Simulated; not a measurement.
Program: an electronic-structure code. Geometries: PBE0-D4/def2-TZVP. ΔE: electronic, gas phase. CBS: MP2 limit from def2 TZ/QZ plus the TZ coupled-cluster correction, frozen cores. This one scheme is used for every species. DFT in def2-TZVPP. B3LYP here is the variant with VWN-RPA as its local correlation; programs differ in this. HSE06 is defined as in plane-wave codes. Each species was taken in one conformer, which may not be the lowest.

`[OH][Al]([F])[CH2]CF` + H–F → `[OH][Al]([F])[F]` + `CCF`  (ligand exchange at the Al–C bond)

```
             level  ΔE (kJ/mol)  difference from CCSD(T)/CBS
       LDA (SPW92)       -157.9                         17.2
            PBE-D4       -161.9                         13.2
         revPBE-D4       -162.1                         13.0
            B97M-V       -181.5                         -6.4
          B3LYP-D4       -176.7                         -1.6
        r2SCANh-D4       -177.5                         -2.4
        r2SCAN0-D4       -177.4                         -2.3
          HSE06-D4       -165.6                          9.5
          BHLYP-D4       -183.0                         -7.9
      CAM-B3LYP-D4       -180.3                         -5.2
           ωB97X-V       -175.3                         -0.2
           ωB97M-V       -172.6                          2.5
          PBE-QIDH       -174.7                          0.4
               PBE       -166.2                          8.9
            revPBE       -169.0                          6.1
              BLYP       -182.1                         -7.0
            r2SCAN       -179.0                         -3.9
              PBE0       -169.9                          5.2
             B3LYP       -183.5                         -8.4
           r2SCANh       -179.0                         -3.9
           r2SCAN0       -179.1                         -4.0
             HSE06       -169.4                          5.7
             BHLYP       -189.3                        -14.2
         CAM-B3LYP       -184.6                         -9.5
           LC-ωPBE       -175.3                         -0.2
RPA@PBE/def2-TZVPP       -174.9                          0.2
       HF/def2-SVP       -196.2                        -21.1
      MP2/def2-SVP       -185.0                         -9.9
     CCSD/def2-SVP       -186.0                        -10.9
  CCSD(T)/def2-SVP       -183.1                         -8.0
     HF/def2-TZVPP       -200.4                        -25.3
    MP2/def2-TZVPP       -177.3                         -2.2
SCS-MP2/def2-TZVPP       -182.8                         -7.7
   CCSD/def2-TZVPP       -179.9                         -4.8
CCSD(T)/def2-TZVPP       -176.0                         -0.9
    MP2/def2-QZVPP       -177.8                         -2.7
SCS-MP2/def2-QZVPP       -183.4                         -8.3
      HF/CBS(def2)       -203.6                        -28.5
     MP2/CBS(def2)       -176.4                         -1.3
    CCSD/CBS(def2)       -179.0                         -3.9
       CCSD(T)/CBS       -175.1                            0
```

Largest T1 diagnostic among the species: 0.013.

In def2-TZVPP, CCSD(T) changes the Hartree–Fock value by +24.4 kJ/mol (the triples alone add +3.9 kJ/mol) and MP2 changes it by +23.1 kJ/mol. At CCSD(T), def2-SVP lies −8.0 kJ/mol from the extrapolated value and def2-TZVPP −0.9 kJ/mol.

CCSD(T)/CBS has its own doubt, a few kJ/mol and more with outer-core shells, so smaller differences from it don't rank the levels.

Wall times of runs on species here (2 to 11 atoms): CCSD(T)/def2-QZVPP single point, 0.75 s on 2 threads; PBE-D4/def2-TZVPP single point (4 runs), 0.2 to 2.8 s each on 2 to 4 threads; B3LYP-D4/def2-TZVPP single point (4 runs), 0.25 to 5.5 s each on 2 to 4 threads; B97M-V/def2-TZVPP single point (4 runs), 0.45 to 26 s each on 2 to 4 threads; CCSD(T)/def2-TZVPP single point (4 runs), 0.25 s to 5 min each on 2 to 4 threads, plus one NVIDIA H100 GPU for one of the runs; PBE0-D4/def2-TZVP vibrational analysis (4 runs), 1.2 s to 6.2 min each on 2 to 4 threads. They ran on AMD EPYC 7R13 or Arm Neoverse V1 (where recorded). Some hosts and some GPUs were shared, and the program was a development build.
